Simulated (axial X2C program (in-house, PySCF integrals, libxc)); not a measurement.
**What spin–orbit coupling does to RaC⁺**

Computed with an in-house relativistic program for diatomic molecules. Spin-free means the one-electron spin-free X2C Hamiltonian; two-component (2c) means X2C with spin–orbit coupling and atomic mean-field two-electron Coulomb and Gaunt terms, so the difference of the two also holds small scalar two-electron terms. Basis: Ra dyall-cv3z [15s17p11d7f1g], C dyall-v3z [7s6p2d1f] (cores contracted in-house); Gaussian nuclei, density fitting, unrestricted open shells. Masses: Ra 226.025 u, C 12.000 u.

Spin-free state: M_S = 3/2, Λ = 0 (beyond evenly filled blocks: σα, π+α, π-α); fragments Ra+ + C.

| level | Re (Å) | ωe (cm⁻¹) | De (eV) | μ (D) |
| --- | --- | --- | --- | --- |
| PBE0 | 2.495 | 461.7 | 2.562 | -5.79 |
| HF | 2.560 | 457.7 | 1.675 | -7.31 |
| MP2 | 2.512 | 464.0 | 2.221 | n/a |
| CCSD | 2.522 | 458.4 | 2.111 | n/a |
| CCSD(T) | 2.520 | 457.0 | 2.149 | n/a |
| BHandHLYP | 2.513 | 460.5 | 2.039 | -6.36 |

Correlated methods: 13 electrons correlated (number of frozen shells: Ra 5 s, 4 p, 3 d, 1 f; C 1 s), 278 virtual spin orbitals or spinors in MP2, 89 natural virtuals in coupled cluster.

Dipoles are positive if C is the positive end and refer to the centre of mass.

Two-component determinant lowest at the distance of the search:

Ω = 3/2 (⟨Sz⟩ = 1.50, ⟨Lz⟩ = 0.00 at HF); fragments Ra+ + C.

| level | Re (Å) | ωe (cm⁻¹) | De (eV) | μ (D) |
| --- | --- | --- | --- | --- |
| PBE0 | 2.490 | 463.4 | 2.579 | -5.72 |
| HF | 2.556 | 459.6 | 1.684 | -7.21 |
| MP2 | 2.508 | 465.5 | 2.236 | n/a |
| CCSD | 2.517 | 460.0 | 2.123 | n/a |
| CCSD(T) | 2.516 | 458.5 | 2.164 | n/a |
| BHandHLYP | 2.508 | 462.2 | 2.056 | -6.28 |

Problem. From the two tables, how do the constants change at the CCSD(T) level (2c against spin-free)?

Solution. At the CCSD(T) level Re drops by 0.004 Å and ωe rises by 1.5 cm⁻¹; De is not compared, since the atomic limits differ or miss part of their spin–orbit lowering.

The state is one determinant whose occupation by symmetry is held fixed; it was picked as the lowest of a PBE0 search that is not exhaustive. De is counted from the lowest determinant-based energies of the atoms at the same level, without counterpoise correction. Density functionals use the spin component along the axis (collinear). CCSD and (T) use frozen natural virtuals with an MP2 correction for the truncation; (T) itself is uncorrected, so its De runs slightly low. The 2c atoms are single determinants rather than J levels; their spin–orbit lowering is only partly caught, and De is too large by that part. This holds for PBE0, MP2, CCSD, CCSD(T), BHandHLYP. Without a current term, density functionals place determinants with orbital angular momentum somewhat too high. With several unpaired electrons one determinant need not be a pure state. This is the top spin component of a Σ state; components of lower Ω are not single determinants and can lie lower.

Time and hardware: 10 timed runs behind this (inputs of 2 atoms) needed 5.7 to 41 s of wall time each (median 12 s), on one thread of Arm Neoverse V2. The hosts were shared with other jobs.
